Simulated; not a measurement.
The gradient vanishes at this geometry of ClH5Si3.

```xyz
9

Si     1.3163    -0.4792    -0.2801
Cl    -0.3081     2.7278    -0.3933
Si    -1.9781     0.2014     1.8002
Si    -0.7395     0.6847    -0.1756
H      1.0524    -1.9338    -0.4082
H      2.0983    -0.2439     0.9587
H      2.1088    -0.0147    -1.4440
H     -2.0033    -1.2456     1.3113
H     -1.5469     0.3032    -1.3690
```
Charge 0, spin multiplicity 1.

Minimum or saddle, according to B3LYP (VWN5)/def2-TZVP, restricted as run?

Minimum. Modes (cm⁻¹): 60, 93, 120, 126, 230, 331, 410, 432, 497, 536, 636, 654 (the lowest ones). Another start of this set ends 64.1 kJ/mol lower at this level (Cl[SiH]1[SiH2][SiH2]1; Cs).
